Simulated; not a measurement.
The lawrencium ion Lr27+, configuration [Xe] 4f14 5d8. All-electron calculation, scalar-relativistic Kohn-Sham, PBE, spin-unpolarised, spherical densities, point nucleus. Program: a radial shooting solver on a logarithmic mesh with Libxc functionals.

Radial electron density D(r) = 4 pi r^2 rho(r):

r (bohr),D(r) (e/bohr)
0.001831,78.19
0.002081,87.71
0.002384,98.30
0.002709,108.5
0.003104,119.3
0.003528,129.0
0.004042,138.3
0.004593,145.8
0.005263,151.6
0.005981,154.9
0.006853,155.5
0.007788,153.6
0.008852,149.5
0.01014,143.7
0.01153,138.2
0.01321,134.1
0.01501,133.7
0.0172,138.6
0.01954,148.8
0.02239,164.8
0.02545,182.1
0.02916,198.8
0.03314,208.5
0.03796,208.9
0.04315,199.8
0.04943,184.2
0.05618,171.0
0.06437,166.4
0.07316,174.2
0.08382,190.8
0.09526,203.7
0.1091,202.8
0.124,184.5
0.141,157.5
0.1615,135.6
0.1836,132.4
0.2103,144.1
0.239,153.8
0.2739,146.5
0.3113,121.3
0.3566,87.89
0.4053,64.27
0.4643,52.60
0.5278,48.41
0.6046,42.18
0.6872,31.68
0.7873,18.75
0.8948,9.084
1.025,3.222
1.165,0.9228
1.335,0.1757
1.517,0.02594
1.738,0.002226
1.976,0.0001407

D(r) has 4 maxima, at r = 0.00658, 0.0356, 0.102, 0.245 bohr, and minima at 0.0143, 0.0633, 0.176 bohr, inside which lie 1.81, 10.71, 30.17 electrons.

The run behind this took 0.16 s on one thread (processor not recorded).
